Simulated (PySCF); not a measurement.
Structure from 2D NMR

Compound of formula C$_{5}$H$_{12}$Si. Correlations simulated from computed shifts and the bond graph:

HSQC (one-bond C–H):
```tsv
δH	δC
2.60	33.9
1.78	25.2
1.54	16.5
1.20	14.1
1.12	16.5
1.09	21.7
```

COSY cross peaks (H two or three bonds apart, from the bond graph; peaks can be absent where the dihedral angle is near 90°):
```tsv
δH	δH
4.67	4.31
4.67	1.78
4.67	1.54
4.67	1.12
4.31	1.78
4.31	1.54
4.31	1.12
2.60	1.78
2.60	1.54
2.60	1.12
2.60	1.09
1.78	1.20
1.54	1.12
```

HMBC (two and three bonds, from the bond graph):
```tsv
δH	δC
4.67	33.9, 25.2, 16.5, 14.1
4.31	33.9, 25.2, 16.5, 14.1
2.60	25.2, 21.7, 16.5, 14.1
1.78	33.9, 21.7, 16.5, 14.1
1.54	33.9, 25.2, 21.7
1.20	33.9, 25.2
1.12	33.9, 25.2, 21.7
1.09	33.9, 25.2, 16.5
```

All values are calculated (PySCF 2.14.0 with density-fitted response routines): geometry: GFN2-xTB, shieldings: GIAO PBE0/pcSseg-1. Rapidly exchanging positions averaged, one conformer, non-relativistic Hamiltonian, no solvent model.

Shifts are taken against calculated references (same method and geometry level): 1H (σ = 31.72 ppm) and 13C (σ = 186.93 ppm) against TMS.

Exchangeable hydrogens are left out of these lists.

Question: Which molecule is this?

Answer: SMILES [C@@H]1(C)C[SiH2][C@@H]1C.

Mapped SMILES: `[CH3:1][C@@H:2]1[CH2:3][SiH2:4][C@@H:5]1[CH3:6]`. Each H is labelled by its parent atom. Ha(C3), Ha(Si4) are cis to C1 on the ring; Hb(C3), Hb(Si4) are trans to C1 on the ring.

1. δC 33.9 is C2, an sp3 CH in a ring (δH 2.60).
2. δC 25.2 is C5, an sp3 CH bonded to Si (δH 1.78).
3. δC 21.7 is C1, a methyl carbon (δH 1.09).
4. δC 16.5 is C3, an sp3 CH2 bonded to Si (δH 1.12, 1.54).
5. δC 14.1 is C6, a methyl carbon (δH 1.20).
6. COSY links 4.67–4.31, 4.67–1.78, 4.67–1.54, 4.67–1.12, 4.31–1.78, 4.31–1.54.

The data come from this structure; uniqueness wasn't tested.

Shifts are as computed. Against solution values, carbons near 30 ppm lie about +3 ppm off and those near 130 ppm about +5 ppm. Of 1211 compounds with measured shifts, 218 miss one by over three times the rms of a fit or turn the order of signals round; such compounds aren't used in these exercises.

Timing: the PBE0/pcSseg-1 NMR shielding run behind this (18 atoms in its input) took 76 s of wall time on one thread of Intel Xeon at 2.5 GHz, with a peak memory of 0.77 GiB. The host was shared with other jobs.
